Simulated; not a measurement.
Consider the formal exchange of groups at a V–O bond: `[NH]=[V]([NH2])([NH2])[OH]` + `CN(C)CO` → `C[N](C)[V](=[NH])([NH2])[NH2]` + `OCO`.

Gas-phase electronic energies from the program, PBE0-D4/def2-TZVP geometries. CCSD(T)/CBS adds triple-zeta CCSD(T) − MP2 to the extrapolated MP2 energy (def2 sets, frozen cores). This one scheme is used for every species. DFT in def2-TZVPP. For V outer-core shells are correlated without core-valence functions, which leaves a few kJ/mol of doubt a bond. Scalar relativity is left out up to krypton. Each species was taken in one conformer, which may not be the lowest.

CCSD(T)/CBS gives +40.7 kJ/mol.

(1) Another level gave +48.2 kJ/mol. Which?
A. MP2/def2-TZVPP
B. HF/def2-TZVPP
C. B2PLYP/def2-TZVPP
D. r2SCAN-D4/def2-TZVPP

Largest T1 diagnostic among the species: 0.030, so the coupled-cluster value is less sure than usual.

## Answers

(1) D. r2SCAN-D4 48.2, HF/def2-TZVPP 58.4, B2PLYP 44.1, MP2/def2-TZVPP 39.7 kJ/mol.

The D4 term adds −4.6 kJ/mol with B3LYP and −3.2 kJ/mol with PBE0; it sums over pairs of atoms, weighted by their polarisabilities, and B3LYP, whose exchange is more repulsive, gets the larger term. In def2-TZVPP, CCSD(T) changes the Hartree–Fock value by −17.6 kJ/mol (the triples alone add −4.7 kJ/mol) and MP2 changes it by −18.7 kJ/mol.

B3LYP here is the variant with VWN-RPA as its local correlation; programs differ in this.

CCSD(T)/CBS has its own doubt, a few kJ/mol and more with outer-core shells, so smaller differences from it don't rank the levels.

Wall-clock times of runs on species here (7 to 18 atoms): PBE0-D4/def2-TZVPP single point (4 runs), 1 to 11 s each on 2 to 4 threads, plus one NVIDIA H100 GPU for one of the runs; PBE0-D4/def2-TZVP vibrational analysis (2 runs), 3.4 to 6.2 min each on 4 threads. They ran on various AMD EPYC and Intel Xeon processors (where recorded). Some hosts and some GPUs were shared, and the program was a development build.
